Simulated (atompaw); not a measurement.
## Before and after: PAW (atompaw) potential for Fr (Z = 87)

```
Element                 : Fr
Generator               : atompaw 4.2.0.5
Type                    : PAW
Functional              : PBE
Relativity              : scalar-relativistic
Frozen core             : [Rn]
Valence charge          : 1
Reference configuration : 7s1 7p0
Partial waves           : 7s (bound): rc 3.00 bohr; 7s channel at 2.5 Ry: rc 3.00 bohr; 7p (bound, empty): rc 3.00 bohr; 7p channel at 5.35 Ry: rc 3.00 bohr; 6d channel at 0.4 Ry: rc 3.00 bohr
Local potential         : bessel scheme, radius 2.75 bohr
Core correction         : smooth core density matched at 2.60 bohr
Augmentation charge     : besselshape compensation charge, radius 2.75 bohr; PAW radius 3.00 bohr; waves and projectors: custom rrkj gramschmidtortho
```

All-electron outer shells of the reference configuration (PBE, scalar-relativistic, ld1.x):

```
shell  level (eV)  outermost node (bohr)  outermost maximum (bohr)
   6p      -12.21                   1.01                      1.93
   7s       -2.17                   2.12                      4.58
   7p       -0.61                   2.81                      7.00
```

Change: local potential troulliermartins scheme with l = 3 at -0.5 Ry, radius 2.75 bohr.

Cutoffs: the cutoffs (Ry, on a coarse ladder) from which the occupation-weighted sum of valence levels, in a spherical-Bessel basis at the reference potential, stays within 10 and 1 mRy of its value at 400 Ry; they do not see the model core or the augmentation charge, which bear on the density cutoff.

What does the change do?

Both files are so soft that the ladder of cutoffs tells neither apart; both files keep a bound ghost (p, s); the range in which the s phases agree narrows (upper end at the end of the scan → 0.8); the range in which the p phases agree narrows (upper end at the end of the scan → 1.9).

```tsv
quantity	base	changed
cutoff, loose	8 Ry	8 Ry
cutoff, tight	10 Ry	10 Ry
bound ghosts	s, p	s, p
s: phases at 3.00 bohr within 0.05 rad from the reference energy up to (Ry; the scan ends near 5)	to the end of the scan	0.8
p: phases at 3.00 bohr within 0.05 rad from the reference energy up to (Ry; the scan ends near 5)	to the end of the scan	1.9
d: phases at 3.00 bohr within 0.05 rad from the reference energy up to (Ry; the scan ends near 5)	3.8	2.6
lowest overlap eigenvalue by channel	s 0.11, p 0.43, d 0.32	s 0.08, p 0.53, d 0.62
```

 A true bound ghost makes a file unfit for plane-wave use even where its test errors are small: the radial tests pick states by their node count and pass the ghost by. The cutoffs see the waves, projectors and local potential, not the compensation charge or the core.

Time and hardware: two timed runs behind this took 74 s of wall time each, on one thread (processor not recorded).
